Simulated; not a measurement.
Input:

Input:
```yaml
crystal:
  periodic: [false, false, false]
  atoms:
    - {symbol: Hg, position_ang: [-0.00000000, -0.00000000, -1.03539580]}
    - {symbol: I, position_ang: [0.00000000, 0.00000000, 1.56286159]}
basis:
  gaussian:
    orbitals: def2-TZVPD
hamiltonian:
  xc: {name: HSE06}
total_charge: 1
output: {forces: true}
```

Which total energy does the run end on?

-450.91037 Eh (HSE06/def2-TZVPD). The basis has 105 functions.
